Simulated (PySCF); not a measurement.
C2H6AlNO2, neutral, multiplicity 1. Atoms are numbered in the order given.

```xyz
12

Al    -0.1421     0.3538    -1.2740
H     -1.1318    -0.6513    -2.0164
O      1.5652     0.2458    -1.5463
H      1.9049     0.0209    -2.4135
O     -0.8155     1.9074    -0.9410
H     -0.2458     2.6409    -0.7043
C     -0.2719    -1.5857     2.9455
C     -0.1985    -0.9650     1.6418
N     -0.1402    -0.4708     0.6045
H     -0.6307    -0.8556     3.6849
H      0.7243    -1.9432     3.2428
H     -0.9667    -2.4370     2.9118
```

Coordinates come from a PBE0-D3(BJ)/def2-SVP optimisation. The structure was generated by enumeration; whether it is a known compound was not checked. The values are those of a single conformer.

Calculation: B3LYP/pcSseg-1 run with PySCF.

GIAO shieldings, no solvent; atoms alike by connectivity are averaged. δ = σ(ref) − σ: ¹H against TMS (σ = 31.68 ppm); ¹⁷O against H2O (σ = 333.8 ppm); ¹³C against TMS (σ = 181.3 ppm); ¹⁵N against NH3 (σ = 265.5 ppm), references at their B3LYP-D3(BJ)/def2-TZVP geometries, non-relativistic.

```csv
atoms,nucleus,count,δ (ppm)
H2,¹H,1,3.75
"H10, H11, H12",¹H,3,?
"H4, H6",¹H,2,0.72
"O3, O5",¹⁷O,2,?
C8,¹³C,1,120.5
C7,¹³C,1,?
N9,¹⁵N,1,249.0
```

What belongs in the gaps? (Estimate from the structure and the level; the computed values follow.)


- H10, H11, H12, δ (ppm): 2.48
- O3, O5, δ (ppm): 28.5
- C7, δ (ppm): 2.5
